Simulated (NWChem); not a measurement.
```csv
,SMILES,formula,geometry optimised at
A,C(=C/[SiH3])/F,C2H5FSi,PBE0/def2-SVP
B,FB(F)[SeH],BHSeF2,PBE0/def2-SVP
C,NB(N)O,BN2H5O,PBE0/def2-SVP
D,C(/Br)=C/[SiH3],C2H5BrSi,PBE0/def2-SVP
```

Rank by vertical ionisation energy (ΔSCF), lowest first, as NWChem gives it at PBE/def2-SVP. Flexible species stand in one conformer each, which need not be the lowest.

C (8.61 eV), D (9.34 eV), A (9.75 eV), B (10.19 eV)
